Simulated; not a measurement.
Results of a calculation; reference values are marked as such.
All-electron atom: Es4+ in [Rn] 5f9. Level of theory: scalar-relativistic Kohn-Sham, SCAN, spin-polarised, spherical densities, finite nucleus; open shells are filled with parallel spins first (spin-orbit coupling, left out, can overturn this in heavy ions); meta-GGA in the generalised Kohn-Sham scheme; Fermi nuclear charge, rms radius 5.85 fm (estimated from 0.836 A^(1/3) + 0.57 fm) (a radial shooting solver on a logarithmic mesh with Libxc functionals).

Normalised radial functions P(r) = r R(r), r in bohr:

```
   r/bohr * 6p up (the largest magnitude, 0.947, reaches the edge; | marks zero)
0.0007859                             *
 0.001048                             *
 0.001398                             *
  0.00188                             *
 0.002507                             *
 0.003344                             |*
 0.004496                             |*
 0.005996                             |*
 0.008062                             | *
  0.01075                             |  *
  0.01434                             |   *
  0.01928                             |    *
  0.02572                             |    *
  0.03457                             |    *
  0.04611                             | *
  0.06151                           * |
  0.08269                       *     |
   0.1103                      *      |
   0.1471                            *|
   0.1978                             |       *
   0.2638                             |        *
   0.3546                            *|
    0.473                *            |
   0.6309                  *          |
   0.8482                             |      *
    1.131                             |                       *
    1.509                             |                          *
    2.029                             |                 *
    2.706                             |      *
    3.638                             | *
    4.852                             *
```

6p up: eigenvalue -67.468 eV, 4 radial nodes at r = 0.0539, 0.153, 0.347, 0.771 bohr, <r> = 1.53 bohr, 90 % of the charge inside 2.18 bohr.

Cost: the run behind this took 0.3 s of wall time on one thread (processor not recorded).
